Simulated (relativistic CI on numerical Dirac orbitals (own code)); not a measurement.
**Level scheme of Ds LXXXII**

Method of calculation: Dirac-Coulomb-Breit CI, separate exchange-only KLI orbitals for each configuration, model QED, unscaled Slater integrals (own radial code, finite nucleus).

Configurations in the expansion (outside the closed core [Ar]): 3d10 4s, 3d10 4p, 3d10 4d, 3d10 4f, 3d10 5s, 3d10 5p, 3d10 5d, 3d9 4s2, 3d10 5f, 3d10 5g, 3d9 4p2, 3d8 4s 4p2, 3d9 4p 4d, 3d10 6s, 3d9 4s 4p, 3d10 6p, 3d8 4s 4d2, 3d9 4p 4f, 3d10 6d, 3d10 6f, 3d9 4d2, 3d8 4s 4f2, 3d9 4s 4d, 3d9 4d 4f, 3d10 7s, 3d9 4f2, 3d9 4s 4f, 3d10 8s, 3d8 4s2 4p, 3d8 4s2 4d, 3d9 4s 5s, 3d8 4s2 4f, 3d9 4s 5p, 3d8 4s 4p 4d, 3d9 4s 5d, 3d8 4s 4p 4f. Levels of other configurations are missing.

The lowest level is 3d10 4s 2S_1/2, with 100 % of that term; Hund's rules for 3d10 4s give 2S with J = 1/2, in agreement.

```csv
No.,Configuration,Term,J,E (Ry),%,Landé g,Lifetime (s)
1,3d10 4s,2S,1/2,0.000,100,1.981,
2,3d10 4p,2P°,1/2,15.015,100,0.644,7.66e-12
3,3d10 4p,2P°,3/2,79.769,100,1.319,4.73e-14
4,3d10 4d,2D,3/2,100.214,100,0.785,4.09e-14
5,3d10 4d,2D,5/2,112.068,100,1.187,5.28e-13
6,3d10 4f,2F°,5/2,132.814,100,0.844,7.43e-13
7,3d10 4f,2F°,7/2,136.618,100,1.131,1.65e-12
8,3d10 5s,2S,1/2,227.902,100,1.989,9.23e-15
9,3d10 5p,2P°,1/2,235.175,100,0.653,9.79e-15
10,3d10 5p,2P°,3/2,266.088,100,1.325,2.88e-14
11,3d10 5d,2D,3/2,276.025,100,0.790,2.29e-14
12,3d9 4s2,2D,5/2,280.147,100,1.173,1.09e-11
13,3d10 5d,2D,5/2,281.897,100,1.192,1.52e-14
14,3d10 5f,2F°,5/2,291.244,100,0.849,8.35e-15
15,3d9 4s 4p,4D°,5/2,293.227,29,1.244,3.72e-11
16,3d10 5f,2F°,7/2,293.332,100,1.135,8.31e-15
17,3d9 4s 4p,2F°,7/2,294.284,43,1.215,3.63e-12
18,3d9 4s 4p,2F°,5/2,294.406,37,1.121,7.68e-12
19,3d9 4s 4p,2P°,3/2,294.521,39,1.117,6.05e-12
20,3d10 5g,2G,7/2,298.513,100,0.881,4.76e-15
21,3d10 5g,2G,9/2,299.491,100,1.104,4.86e-15
22,3d9 4p2(1S),2D,5/2,309.865,37,1.173,3.23e-12
23,3d9 4s2,2D,3/2,312.146,100,0.769,3.75e-12
24,3d9 4s 4p,4F°,3/2,325.252,64,0.607,8.36e-14
25,3d9 4s 4p,2F°,5/2,326.301,40,0.989,6.56e-12
26,3d9 4s 4p,2P°,3/2,326.619,29,1.079,1.51e-14
27,3d9 4s 4p,4D°,1/2,326.733,52,0.406,1.30e-14
28,3d9 4p2(1S),2D,3/2,342.018,43,0.769,1.69e-14
29,3d10 6s,2S,1/2,342.049,100,1.994,1.08e-14
30,3d10 6p,2P°,1/2,346.099,100,0.657,1.09e-14
```

Energies count from the lowest computed level; ° marks odd parity; lifetimes are radiative, by E1, M1, E2, M2 decay to levels of this space only. Percentages are summed over parent terms; the parents shown are those of the largest component, closed shells are left out there.

The mean weight of the leading LS term, summed over parents, in these 30 levels is 80 %, and that of the leading jj configuration (from the same eigenvectors) 100 %, so jj coupling describes them better and the LS labels are nominal.

At this charge energies of transitions that change n are usually good to better than 1 %, and those within a shell (Δn = 0) to a few per cent.

LS names give the leading component of a level, which can be under half, so a name can repeat, a term be missing and a line seem to break the LS rules.

The calculation behind this took 9.9 s of wall time on one thread (processor not recorded).
